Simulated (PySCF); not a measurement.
Correlation energy of Ti¹⁵⁺ (titanium, charge +15)

[He] 2s2 2p3, high-spin 4S determinant. All numbers are calculated (PySCF 2.14, the spin-free X2C one-electron Hamiltonian (Gaussian nucleus), in an even-tempered Gaussian basis (17 s from 2.7 bohr⁻², ratio 2.5; 10 p from 3.5 bohr⁻², ratio 2.5; 5 d from 16 bohr⁻², ratio 2.7; 5 f from 24 bohr⁻², ratio 2.7)). Frozen: nothing; 7 electrons correlated; the 14 highest virtual orbitals of each spin left out.

```json
{"level": "CCSD", "correlation energy (mhartree)": "-205.21"}
{"level": "(T)", "correlation energy (mhartree)": "-0.21"}
{"level": "CCSD(T)", "correlation energy (mhartree)": "-205.42"}
```

Diagnostics: T1 = 0.00031, D1 = 0.0010, largest double amplitude 0.013.

Task: Is a single reference adequate?

Result: Yes, within this model without spin-orbit coupling: T1 lies below 0.03 and no double amplitude reaches 0.07.

Run time: the PySCF run behind this needed 47 s of wall time on one thread of Arm Neoverse N1. The host was shared, so the time is rough. Work shared with other runs, such as the integrals, isn't counted.
